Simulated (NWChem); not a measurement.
```tsv
	SMILES	formula	geometry optimised at
A	OB(CF)CF	C2H5BF2O	PBE0/def2-SVP
B	[SiH]1(F)COC1	C2H5FOSi	PBE0/def2-SVP
C	OCCB(F)F	C2H5BF2O	PBE0/def2-SVP
D	[C@H]1(CO[SiH2]1)F	C2H5FOSi	PBE0/def2-SVP
```

Question: Rank by dipole moment, lowest first, as NWChem gives it at BLYP/def2-TZVP. Flexible species stand in one conformer each, which need not be the lowest.

Answer: B (0.26 D), D (1.21 D), C (1.52 D), A (2.50 D)
